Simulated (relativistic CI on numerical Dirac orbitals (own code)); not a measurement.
A reference radial Dirac CI calculation of Rg gave the lowest total energy -46038.68251 Ha in 13 SCF steps, from this input:

```
atom Rg  Z=111  charge=0  electrons=111
nucleus A=282  rms_radius_fm=6.0522
hamiltonian dirac-coulomb  breit=on  qed=on  c_scale=1
orbitals kli  potential=per-configuration
slater_scale 1
correlation none
mixing on
grid step=0.0125 r_max=323.6
scf mixing=0.4 start=green max_iterations=150 tolerance=2e-08 node_fill=0.05
configurations
  [Rn] 5f14 6d10 7s
end
```

One setting was then changed, and the output read:

```
SCF 1: [Rn] 5f14 6d10 7s
 iter      energy (Ha)   residual   last orbital (Ha)
    1    -46135.479895   2.78e+00     -0.80894
    2    -46165.454366   1.28e+00     -0.41097
    3    -46169.397863   6.19e-01     -0.43014
    4    -46170.589620   5.89e-02     -0.46209
    5    -46170.605480   2.79e-02     -0.45114
    6    -46170.611951   4.71e-03     -0.45695
    7    -46170.613381   7.17e-04     -0.45870
    8    -46170.613497   7.62e-04     -0.45864
    9    -46170.613422   6.39e-05     -0.45844
   10    -46170.613415   1.78e-06     -0.45844
   11    -46170.613416   3.45e-07     -0.45844
   12    -46170.613416   9.85e-08     -0.45844
   13    -46170.613416   6.22e-09     -0.45844
orbital energies (Ha): 5f5/2 -2.5464  5f7/2 -2.3360  6s -4.7236  6p1/2 -3.3769  6p3/2 -1.9218  6d3/2 -0.4541  6d5/2 -0.3544  7s -0.4584
configuration averages (Ha): Dirac-Coulomb, Breit, QED
  7s                          -46170.613416   76.868218   55.063964
levels: no., configuration, term, J, E (cm-1), weight
   1 7s                     2S   1/2              0.0  1.00
lowest total energy -46038.681234 Ha
end: converged
```

Problem. Which setting was changed?
A. charge
B. SCF mixing
C. grid step
D. start potential

Solution. C. The grid step 0.04.
